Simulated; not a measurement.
## Ligand exchange: C2H8O2Si + SbH(SiH3)2 → CH8O2Si2 + SbH(CH3)(SiH3)

Species: C2H8O2Si `CO[SiH](C)O`, singlet; SbH(SiH3)2, singlet; CH8O2Si2 `C[SiH](O)O[SiH3]`, singlet; SbH(CH3)(SiH3), singlet. The partners trade CH3 for SiH3: O–CH3 and Sb–SiH3 bonds give way to O–SiH3 and Sb–CH3.

Shapes, held fixed at every level: PBE0-D4/def2-TZVP. Flexible molecules stand in one conformer, not always the lowest. Programs: an electronic-structure code. Electronic energies: no zero-point or thermal term.

| level | kind | ΔE (kJ/mol) | less CCSD(T)/def2-TZVPP |
| --- | --- | --- | --- |
| r2SCAN-D4/def2-TZVPP | meta-GGA | -131.4 | +8.2 |
| B3LYP-D4/def2-TZVPP | global hybrid | -134.4 | +5.2 |
| PBE0-D4/def2-TZVPP | global hybrid | -120.4 | +19.2 |
| wB97M-V/def2-TZVPP | range-separated hybrid | -135.6 | +4.0 |
| wB97X-V/def2-TZVPP | range-separated hybrid | -132.0 | +7.6 |
| MP2/def2-TZVPP | perturbation theory | -145.7 | -6.1 |
| CCSD/def2-TZVPP | coupled cluster or CI | -141.6 | -2.0 |
| CCSD(T)/def2-TZVPP | coupled cluster or CI | -139.6 | 0.0 |

The highest level, CCSD(T)/def2-TZVPP, gives ΔE = -139.6 kJ/mol; the levels span -145.7 to -120.4. The column of differences is taken from that level and isn't an error. No measured value is set beside it here. For atoms past krypton def2 sets carry core potentials with scalar relativity. Outer-core shells of Sb are correlated in most correlated rows, in sets that cover them unevenly.

Run times: 26 timed runs behind this (inputs of 10 to 13 atoms) needed 2 s to 2.1 min of wall time each (median 7.3 s), on 2 to 4 threads of various AMD EPYC and Arm Neoverse processors, plus one NVIDIA H100 GPU for 12 of the runs. The hosts and some GPUs were shared with other jobs. The program was a development build.
